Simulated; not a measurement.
Calculated with an electronic-structure code (gas phase, PBE0-D4/def2-TZVP geometries, no zero-point term in ΔE). CCSD(T)/CBS adds triple-zeta CCSD(T) − MP2 to the extrapolated MP2 energy (def2 sets, frozen cores). This one scheme is used for every species. Functionals use def2-TZVPP. B3LYP here is the variant with VWN-RPA as its local correlation; programs differ in this. For Ga, Ge outer-core shells are correlated without core-valence functions, which leaves a few kJ/mol of doubt a bond. Scalar relativity is left out up to krypton. Each species was taken in one conformer, which may not be the lowest. Close contacts that the SMILES don't draw, and that count in the energies: O···Ga 2.20 Å in `[CH3][GaH][O]CO`.

Reaction (formal exchange of groups at a Ga–O bond): `[CH3][GaH][O]CO` + `[CH3][GeH2][C]#N` → `[CH3][GaH][GeH2][C]#N` + `COCO`

| level | ΔE (kJ/mol) | difference from CCSD(T)/CBS |
| --- | --- | --- |
| ωB97X-V | 110.2 | -4.9 |
| ωB97M-V | 110.9 | -4.2 |
| r2SCAN | 111.8 | -3.3 |
| PBE0 | 97.8 | -17.3 |
| B3LYP | 96.3 | -18.8 |
| HF/def2-TZVPP | 105.7 | -9.4 |
| MP2/def2-TZVPP | 129.2 | 14.1 |
| CCSD/def2-TZVPP | 117.4 | 2.3 |
| CCSD(T)/def2-TZVPP | 120.0 | 4.9 |
| HF/def2-QZVPP | 105.2 | -9.9 |
| CCSD(T)/CBS | 115.1 | 0 |

Largest T1 diagnostic among the species: 0.013.

In def2-TZVPP, CCSD(T) changes the Hartree–Fock value by +14.3 kJ/mol (the triples alone add +2.6 kJ/mol) and MP2 changes it by +23.5 kJ/mol. From PBE to PBE0 (25 % exact exchange), in def2-TZVPP and without D4, ΔE moves by +4.8 kJ/mol.

CCSD(T)/CBS has its own doubt, a few kJ/mol and more with outer-core shells, so smaller differences from it don't rank the levels.

Wall times of runs on species here (9 to 12 atoms): PBE0-D4/def2-TZVPP single point (4 runs), 1.5 to 4.7 s each on 2 to 4 threads, plus one NVIDIA H100 GPU for one of the runs; PBE0-D4/def2-TZVP vibrational analysis (2 runs), 3.6 to 4.5 min each on 2 to 4 threads. They ran on AMD EPYC 7R13 or Arm Neoverse V1 (where recorded). Some hosts and some GPUs were shared with other jobs. The program was a development build.
